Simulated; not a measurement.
Reactions of `[SiH3][SiH2]CS`.

Calculated with an electronic-structure code (gas phase, PBE0-D4/def2-TZVP geometries, no zero-point term in ΔE). CCSD(T)/CBS adds triple-zeta CCSD(T) − MP2 to the extrapolated MP2 energy (def2 sets, frozen cores). This one scheme is used for every species. DFT in def2-TZVPP. For Ge outer-core shells are correlated without core-valence functions, which leaves a few kJ/mol of doubt a bond. Scalar relativity is left out up to krypton. Each species was taken in one conformer, which may not be the lowest.

| reaction | r2SCAN-D4 (kJ/mol) | ωB97M-V (kJ/mol) | CCSD(T)/CBS(def2) (kJ/mol) |
| --- | --- | --- | --- |
| `[SiH3][SiH2]CS` + H₂S → `SC[SiH2]S` + SiH₄ | -62 | -68 | -64 |
| `[SiH3][SiH2]CS` + `[SiH3]S` → `[SiH3]SCS` + `[SiH3][SiH3]` | 42 | 43 | 43 |
| `[SiH3][SiH2]CS` + `[SH][GeH3]` → `SC[S][GeH3]` + `[SiH3][SiH3]` | 48 | 47 | 45 |
| `[SiH3][SiH2]CS` + `SS[SiH2]Cl` → `SC[SiH2]SS` + `[SiH3][SiH2]Cl` | 9 | 8 | 8 |
| `[SiH3][SiH2]CS` + H–F → `F[SiH2]CS` + SiH₄ | -136 | -144 | -134 |
| `[SiH3][SiH2]CS` + `C[O][ZnH]` → `CO[SiH2][SiH3]` + `S[CH2][ZnH]` | -26 | -31 | -28 |
| `[SiH3][SiH2]CS` → `C[SiH2]S[SiH3]` | -183 | -185 | -182 |
| `[SiH3][SiH2]CS` + `B[O][Al]([OH])[F]` → `B[SiH2]CS` + `[OH][Al]([F])[O][SiH3]` | 66 | 61 | 57 |
| `[SiH3][SiH2]CS` + `CC[CH](F)[AlH2]` → `F[CH]([AlH2])[SiH2][SiH3]` + `CCCS` | 3 | 4 | 4 |
| `[SiH3][SiH2]CS` → `CS[SiH2][SiH3]` | -66 | -62 | -63 |

Largest T1 diagnostic: 0.017, for `C[O][ZnH]`.

Wall times of runs on species here (2 to 13 atoms): PBE0-D4/def2-TZVPP single point (25 runs), 0.15 to 6 s each; B97M-V/def2-TZVPP single point (18 runs), 0.45 to 18 s each; PBE0-D4/def2-TZVP relaxation (25 runs), 0.6 to 75 s each; CCSD(T)/def2-TZVPP single point (23 runs), 0.25 s to 10 min each. They ran on 2 to 4 threads of various AMD EPYC, Arm Neoverse and Intel Xeon processors (where recorded). Some hosts were shared, so the times are rough. The program was a development build.
